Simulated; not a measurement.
Two structures of C2H7FSn, closed shell, reached by relaxing down either side of one saddle point (PBE0-D4/def2-TZVP). Energies are electronic, without zero-point energy. Computed with an electronic-structure code (basis: def2-TZVPP and def2-QZVPP); correlated methods freeze the cores. Filled d shells of the heavier atoms are correlated. Core potentials replace the inner electrons of the atoms past krypton. The def2 sets are not built for correlating such inner shells, so the correlated values are less sure here. Extrapolation: Hartree–Fock as exp(−7.88 √X), correlation as X^−2.97. First:

```
11
angstrom
Sn 1.5522 -0.6944 -0.7259
F 0.5047 -2.3198 -0.4251
H -1.4696 -0.4954 -0.8281
C 1.3567 -0.0348 1.3411
C -1.4750 0.5712 -1.0596
H 1.4591 1.0479 1.4460
H 0.3941 -0.3598 1.7411
H 2.1466 -0.5090 1.9341
H -2.5011 0.8848 -1.2517
H -1.0844 1.1410 -0.2157
H -0.8832 0.7681 -1.9562
```

Second:

```xyz
11
angstrom
Sn 1.2517 -0.1211 -0.8258
F -0.4964 -2.1193 -0.6626
H -1.0677 -1.3845 -0.7344
C 1.1582 0.0047 1.3597
C -0.7979 0.7204 -1.0610
H 0.9144 1.0312 1.6522
H 0.3611 -0.6454 1.7316
H 2.0975 -0.2832 1.8334
H -1.5027 0.4788 -0.2539
H -0.6632 1.8071 -1.0074
H -1.2548 0.5112 -2.0319
```

Q: Which bonds change from the first to the second?

A: CH₃FSn ([CH3][Sn][F]) + CH₄ → C₂H₆Sn ([CH3][Sn][CH3]) + HF; bonds formed: Sn1–C5, F2–H3; bonds broken: Sn1–F2, H3–C5.

Q: Give the saddle point's structure and its height above each. (To be estimated.)

A: Computed: 156.7 kJ/mol above the first and 31.5 kJ/mol above the second (CCSD(T) at an estimated basis limit (MP2 extrapolated from triple and quadruple zeta, plus CCSD(T) − MP2 in triple zeta)).
```tsv
atom	x (Å)	y (Å)	z (Å)
Sn1	1.2366	-0.3013	-0.7985
F2	-0.3554	-1.9358	-0.6130
H3	-0.7646	-0.9228	-0.7859
C4	1.1699	0.0098	1.3615
C5	-0.9874	0.5062	-1.0668
H6	1.2211	1.0815	1.5785
H7	0.2453	-0.3890	1.7823
H8	2.0217	-0.4719	1.8465
H9	-1.8985	0.3378	-0.4760
H10	-0.6287	1.4803	-0.7112
H11	-1.2599	0.6053	-2.1174
```

The search had been set up for a 1,1-elimination (forming F2–H3, breaking Sn1–F2, Sn1–H3); from that guess it ended on this step instead.

T1 diagnostic: at most 0.014. The start structure is not quite a true minimum (one mode of 28i cm⁻¹).

Labels in which every atom is bracketed show which atoms are joined, not bond orders.

For scale, one of the runs: CCSD(T)/def2-TZVPP, 241 basis functions, launched by `dft run in.yaml --threads 8 --pin off --events-out ev --progress --plain --max-ram 19148MiB`. Time: 23 s of wall clock on 8 CPU threads of an Intel Xeon 6975P-C; the host was shared. Peak host memory: 5.7 GiB.
